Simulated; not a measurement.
```yaml
crystal:
  periodic: [false, false, false]
  atoms:
    - {symbol: Se, position_ang: [-0.157238, -2.229638, 0.482584]}
    - {symbol: Hg, position_ang: [-3.899690, -2.235767, 0.005155]}
    - {symbol: Se, position_ang: [-1.991704, 0.976658, -0.479802]}
    - {symbol: Hg, position_ang: [3.277034, -1.786843, 0.474522]}
    - {symbol: Se, position_ang: [2.759434, 1.586107, -0.020276]}
    - {symbol: Hg, position_ang: [0.095145, 3.747488, -0.466555]}
    - {symbol: H, position_ang: [-0.394379, -3.540809, 1.143718]}
    - {symbol: H, position_ang: [-0.149583, -2.867175, -0.859035]}
    - {symbol: H, position_ang: [-4.737788, -0.827227, -0.310082]}
    - {symbol: H, position_ang: [-3.077129, -3.654160, 0.320283]}
    - {symbol: H, position_ang: [-3.243280, 1.416473, -1.152251]}
    - {symbol: H, position_ang: [-2.549778, 1.310989, 0.855555]}
    - {symbol: H, position_ang: [2.543348, -1.447619, -1.007750]}
    - {symbol: H, position_ang: [4.016324, -2.144018, 1.911894]}
    - {symbol: H, position_ang: [3.829875, 1.830787, -1.023775]}
    - {symbol: H, position_ang: [3.499414, 2.357134, 1.014188]}
    - {symbol: H, position_ang: [0.053261, 2.926567, 1.007935]}
    - {symbol: H, position_ang: [0.126753, 4.581041, -1.896311]}
basis:
  gaussian: {orbitals: def2-TZVP, initial_orbitals: start.molden}
total_charge: 1
magnetization: {spin_polarized: true, initial_magnetization: 1}
hamiltonian: {xc: pbe0, dispersion: d4}
scf: {omitted_lower_state_checks: [starts]}
output: {orbitals: {seedname: orbitals}}
```

The file start.molden holds the orbitals of an earlier run on this structure, at another level or in another basis.

```sh
$ dft run in.yaml --threads 4 --pin off --events-out ev --progress --plain --max-ram 4787MiB
```

(1) Does this run fit into the memory that it is given?

## Answers

(1) No. It has 345 basis functions, and the program plans for 6 GiB where 5 GiB are given.

The PBE0-D4/def2-TZVP single point behind this (18 atoms in its input) lasted 2.8 s of wall time on 4 threads of Arm Neoverse V2. The host was shared with other jobs. The program was a development build.
